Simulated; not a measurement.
Fm76+, 24 electrons, occupied as [Ar] 3d6. All-electron calculation, scalar-relativistic Kohn-Sham, exchange-only LDA, spin-polarised, spherical densities, point nucleus; open shells are filled with parallel spins first (spin-orbit coupling, left out, can overturn this in heavy ions). Program: a radial shooting solver on a logarithmic mesh with Libxc functionals. Some entries of the table are withheld. Estimate them.

orbital,occ.,eigenvalue (eV),r(max) (bohr),<1/r> (bohr^-1)
1s up,1,-148928.1,0.006893,144.9
1s down,1,-148927.2,0.006893,144.9
2s up,1,-33521.85,0.04210,34.28
2s down,1,-33496.35,0.04208,34.30
2p up,3,-28056.57,0.03698,27.02
2p down,3,-28033.31,0.03696,27.03
3s up,1,-12572.77,0.1179,12.97
3s down,1,-12539.18,0.1179,12.95
3p up,3,-11043.82,0.1220,10.96
3p down,3,-11011.97,0.1220,10.95
3d up,5,-10020.09,(1),10.07
3d down,1,-9981.333,(2),10.05
4s up,0,-6420.726,0.2429,6.523
4s down,0,-6407.676,0.2432,6.510
4p up,0,-5827.415,0.2563,5.757
4p down,0,-5815.400,0.2567,5.746

Answer. 
(1) 3d up r(max) (bohr): 0.09893
(2) 3d down r(max) (bohr): 0.09904

The calculation behind this took 0.16 s of wall time on one thread (processor not recorded).
